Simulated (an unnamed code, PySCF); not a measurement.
Isomers of CH3BSi. All species are isolated molecules in the gas phase. Strings in code marks are SMILES.

Quantity: electronic energy of isomers of CH3BSi relative to `B1C=[SiH]1`, in kcal/mol. The restricted reference of `B=C=[SiH2]` and `B1=C[SiH2]1` is unstable towards unrestricted orbitals.

Level 1: frozen-core CCSDTQ/6-31g // PBE0-D3(BJ)/def2-TZVP (unnamed code)
Level 2: LC-ωPBE/cc-pVTZ // PBE0-D3(BJ)/def2-TZVP (unnamed code)
Level 3: PBE0/cc-pVTZ // PBE0-D3(BJ)/def2-TZVP (unnamed code)
Level 4: M06-2X/6-31G* // PBE0-D3(BJ)/def2-TZVP (PySCF)

```tsv
species	level 1	level 2	level 3	level 4
`B=C=[SiH2]`	7.93	16.1	14.1	13.1
`B1=C[SiH2]1`	27.2	25.6	25.4	25.5
```
